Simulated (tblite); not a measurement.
C$_{4}$H$_{9}$S (SMILES [CH2]CSCC), doublet, at a GFN2-xTB geometry; GFN1-xTB run with tblite.

tblite was given this input:
```
$ tblite run mol.xyz --method gfn1 --charge 0 --spin 1 --grad --json tblite.json --no-restart

# file mol.xyz
14

C      1.33319984     1.45984906    -0.33941614
C      1.64741663     0.15149928     0.12979017
S      0.19807976    -1.07248433    -0.25159263
C     -1.14305633    -0.31657407     0.72122348
C     -1.95753151     0.67441816    -0.08770873
H      1.37883662     1.68278470    -1.38891631
H      0.87474046     2.18380644     0.30877166
H      1.78229751     0.06690449     1.20475029
H      2.44712639    -0.34366062    -0.41579421
H     -0.69109969     0.14930751     1.59684319
H     -1.76232378    -1.15340216     1.04526651
H     -1.32393176     1.48387218    -0.44497165
H     -2.75345471     1.09373881     0.52533087
H     -2.40163878     0.18124314    -0.94913074
```

Problem. What does tblite print? Leave out banner, timings and long lists.

Solution. 
```
xTB calculator
 | screened Coulomb repulsion
 | Coulomb electrostatics
 |  * isotropic Klopman-Ohno-Mataga-Nishimoto electrostatics
 |  * onsite third-order electrostatics
 | DFT-D3(BJ) dispersion correction

halogen bonding energy    0.0000000000000E+00 Eh
repulsion energy          2.0400845511662E-01 Eh
dispersion energy        -5.2905403298222E-03 Eh
number of electrons       3.1000000000000E+01 e
integral cutoff           1.9731147476801E+01 bohr

------------------------------------------------------------
  cycle        total energy    energy error   density error
------------------------------------------------------------
      1     -16.90153581372  -1.7100254E+01   5.1444926E-01
      2     -16.91813782329  -1.6602010E-02   3.2506763E-01
      3     -16.90336123908   1.4776584E-02   8.1362385E-02
      4     -16.92285664897  -1.9495410E-02   3.8613302E-03
      5     -16.92287612538  -1.9476405E-05   6.0677281E-04
      6     -16.92287649556  -3.7017993E-07   3.3025110E-04
      7     -16.92287668104  -1.8547756E-07   7.9476997E-05
      8     -16.92287668125  -2.1609381E-10   3.7847105E-05
      9     -16.92287668374  -2.4854643E-09   9.2071218E-06
------------------------------------------------------------

electronic energy        -1.7121594598523E+01 Eh
total energy             -1.6922876683737E+01 Eh

Post processing:
 | Mayer-Wiberg bond orders

[Info] Tight-binding results written to 'tblite.txt'
[Info] JSON dump of results written to 'tblite.json'
```
